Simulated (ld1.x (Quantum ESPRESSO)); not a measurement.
**Pseudopotential generation for lanthanum (La): ultrasoft, LDA (PZ), scalar-relativistic.**

ld1.x (Quantum ESPRESSO) 7.5 input, shortened:

```
&input
   title='La', zed=57., rel=1, dft='PZ', iswitch=3,
   config='[Xe] 4f0 5d1 6s2 6p0'
 /
 &inputp
   pseudotype=3, tm=.true., lloc=-2, rcloc=3.45,
   nlcc=.true., new_core_ps=.true., rcore=0.80,
   which_augfun='PSQ', rmatch_augfun=0.65
 /
8
5S  1  0   2.00   0.00  2.15  2.45  0.0
6S  2  0   2.00   0.00  2.15  2.45  0.0
5P  2  1   6.00   0.00  2.35  2.85  0.0
6P  3  1   0.00   0.00  2.35  2.85  0.0
5D  3  2   1.00   0.00  3.25  4.15  0.0
5D  3  2   0.00   1.50  3.25  4.15  0.0
4F  4  3   0.00   0.00  0.90  1.00  0.0
4F  4  3   0.00   3.50  0.90  1.00  0.0
 &test
   configts(1)='4f0 5s2 5p6 5d1 6s2 6p0'
 /
```

All-electron outer shells of the reference configuration (LDA (PZ), scalar-relativistic, ld1.x):

```json
{"shell": "4p", "level (eV)": "-199.60", "outermost node (bohr)": "0.34", "outermost maximum (bohr)": "0.63"}
{"shell": "4d", "level (eV)": "-103.83", "outermost node (bohr)": "0.32", "outermost maximum (bohr)": "0.68"}
{"shell": "5s", "level (eV)": "-39.06", "outermost node (bohr)": "0.77", "outermost maximum (bohr)": "1.41"}
{"shell": "5p", "level (eV)": "-22.48", "outermost node (bohr)": "0.83", "outermost maximum (bohr)": "1.58"}
{"shell": "4f", "level (eV)": "-4.58", "outermost node (bohr)": "–", "outermost maximum (bohr)": "0.75"}
{"shell": "6s", "level (eV)": "-3.82", "outermost node (bohr)": "1.86", "outermost maximum (bohr)": "3.74"}
{"shell": "5d", "level (eV)": "-3.21", "outermost node (bohr)": "0.95", "outermost maximum (bohr)": "2.24"}
{"shell": "6p", "level (eV)": "-1.41", "outermost node (bohr)": "2.20", "outermost maximum (bohr)": "4.93"}
```

**Question.** Is a potential produced?

**Answer.** No. ld1.x (Quantum ESPRESSO) 7.5 stopped with "chargeps: negative rho": the spherical valence density built from the smooth waves and the augmentation charge turned negative at some radius.

Cost: the calculation behind this lasted 0.16 s of wall time on one thread (processor not recorded).
